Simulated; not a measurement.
Species: neutral roentgenium. Configuration: [Rn] 5f14 6d10 7s1 (a chosen configuration; the ground configuration is not known). All-electron calculation, scalar-relativistic Kohn-Sham, r2SCAN, spin-polarised, spherical densities, finite nucleus; open shells are filled with parallel spins first (spin-orbit coupling, left out, can overturn this in heavy ions); meta-GGA in the generalised Kohn-Sham scheme; Fermi nuclear charge, rms radius 6.05 fm (estimated from 0.836 A^(1/3) + 0.57 fm); hard spherical wall at 3.5 bohr. Program: a radial shooting solver on a logarithmic mesh with Libxc functionals.

Local quantities along the radius. ELF = 1/(1 + alpha^2) is the electron localisation function; alpha = (tau - tau_W)/tau_unif compares the Pauli kinetic energy density with that of the uniform gas (summed over spins); 4 pi r^2 rho is in e/bohr; s = |grad rho|/(2 (3 pi^2)^(1/3) rho^(4/3)) is the reduced gradient; -r V(r) is the screened charge that the Kohn-Sham potential of spin up presents (atomic units). tau is taken from the large components.

r (bohr)    ELF    alpha  4 pi r^2 rho       s  -r V(r)
0.001067  1.000  0.01906         68.62  0.9380    110.1
0.001411  0.999  0.02484         88.61  0.8508    109.8
0.001882  0.999  0.03425         112.0  0.7878    109.4
0.002491  0.998  0.04966         135.6  0.7512    108.8
0.003322  0.994  0.07855         157.3  0.7381    108.1
0.004395  0.982   0.1342         171.4  0.7481    107.2
0.005862  0.938   0.2578         174.2  0.7762    106.1
0.007756  0.785   0.5237         164.7  0.7963    104.6
0.01035   0.485    1.030         150.2  0.7371    102.6
0.01369   0.334    1.413         147.5  0.5309    100.4
0.01826   0.454    1.097         171.4  0.3191    97.50
0.02416   0.685   0.6774         212.0  0.2972    94.13
0.03222   0.749   0.5786         232.1  0.3966    89.84
0.04263   0.559   0.8888         207.0  0.4809    84.82
0.05686   0.347    1.372         183.2  0.3329    78.72
0.07523   0.553   0.8994         213.0  0.1929    72.32
0.1003    0.690   0.6702         226.4  0.3276    64.77
0.1328    0.417    1.181         172.1  0.4079    56.58
0.1771    0.446    1.114         163.5  0.1653    48.08
0.2362    0.705   0.6470         174.3  0.2954    39.62
0.3125    0.458    1.087         105.7  0.5215    31.48
0.4168    0.373    1.297         71.31  0.2299    24.00
0.5514    0.654   0.7268         72.16  0.2933    17.62
0.7355    0.500    1.000         46.61  0.4696    11.77
0.9731    0.446    1.115         27.23  0.4586    7.545
1.298     0.562   0.8836         17.38  0.4850    4.442
1.717     0.561   0.8845         10.22  0.6068    2.514
2.29      0.481    1.039         4.547  0.9955    1.512
3.031     0.126    2.636        0.6833   4.417   0.5504

On this mesh the ELF has minima near r = 0.014, 0.057, 0.15, 0.36, 0.84 bohr, which separate the shells, and maxima near 0.032 (0.75), 0.10 (0.69), 0.24 (0.70), 0.55 (0.65), 1.5 (0.57).

Self-consistent cycle (total energy in hartree, residual of the potential): 1: -45779.12590, 2e+01; 2: -45785.55831, 1e+01; 3: -45786.26325, 2e+00; 4: -45786.07434, 2e-01; 5: -45786.20301, 1e-02; 6: -45786.21148, 5e-03; 7: -45786.21135, 2e-04; 8: -45786.21135, 3e-05; 9: -45786.21137, 3e-05; 10: -45786.21136, 4e-06.

Timing: the calculation behind this took 0.29 s of wall time on one thread (processor not recorded).
